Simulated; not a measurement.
Results of a calculation; reference values are marked as such.
Question: These are the eigenvalues of the occupied orbitals of an atom or ion with whole-number occupations (hartree). Level of theory: Dirac Kohn-Sham, relativistic LDA (MacDonald-Vosko exchange, VWN5 correlation), spin-unpolarised, spherical densities, finite nucleus; Fermi nuclear charge, rms radius of each element as measured or else 0.836 A^(1/3) + 0.57 fm (a radial shooting solver on a logarithmic mesh with Libxc functionals).

1s1/2: -4001.280
2s1/2: -743.8801
2p1/2: -717.8629
2p3/2: -593.6572
3s1/2: -188.2734
3p1/2: -176.2619
3p3/2: -147.7782
3d3/2: -128.3065
3d5/2: -122.4210
4s1/2: -49.01962
4p1/2: -43.60747
4p3/2: -36.25010
4d3/2: -27.49027
4d5/2: -26.12048
4f5/2: -14.57345
4f7/2: -14.22245
5s1/2: -12.57585
5p1/2: -10.49942
5p3/2: -8.79400
5d3/2: -5.72945
5d5/2: -5.47486
6s1/2: -3.81924
6p1/2: -3.17416
6p3/2: -2.82683

Which element is it, and in what charge state? The configuration may be excited. Open shells, if any, fill j = l - 1/2 first.

Answer: Z = 90, thorium, charge +6: Th6+ in [Hg] 6p4. The list shows which subshells hold electrons but not how many an open one holds; the 1s level, -4001.3 hartree, gives Z - s = 89.5 by -(Z - s)^2/2, which with screening and relativity narrows Z to a few neighbours, and the depths of the outer levels then fix element, charge and occupations together.

The calculation behind this took 0.19 s of wall time on one thread (processor not recorded).
